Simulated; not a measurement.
The gradient vanishes at this geometry of OsH4 (point group C1).

```xyz
5

Os     0.1772     0.1202    -0.3441
H      1.6889    -0.4127     0.1562
H     -0.2668     1.6917     0.0748
H     -1.4369    -0.1579     0.0029
H     -0.0257    -1.4383     0.2001
```
Charge 0, spin multiplicity 5.

### Question
Minimum or saddle, according to PBE/def2-TZVP with def2 ECPs, unrestricted?

### Answer
First-order saddle, 141i cm⁻¹. Modes (cm⁻¹): 141i, 454, 753, 793, 820, 1815, 1841, 2000, 2017. The lowest imaginary mode moves mainly H4, H3, H5, H2. Stepping along it and relaxing lowers the energy by 1.14 kcal/mol: the bonds are kept, in a shape that is four-coordinate with largest angles of 141° and 137° (that point against this one: sorted bond angles differing by up to 29°), and the point group is then Cs (minimum). At this level the state lies 50.3 kcal/mol above the end found at multiplicity 1. At this point <S²> = 6.01. Spin–orbit coupling is left out, which matters for heavy atoms.
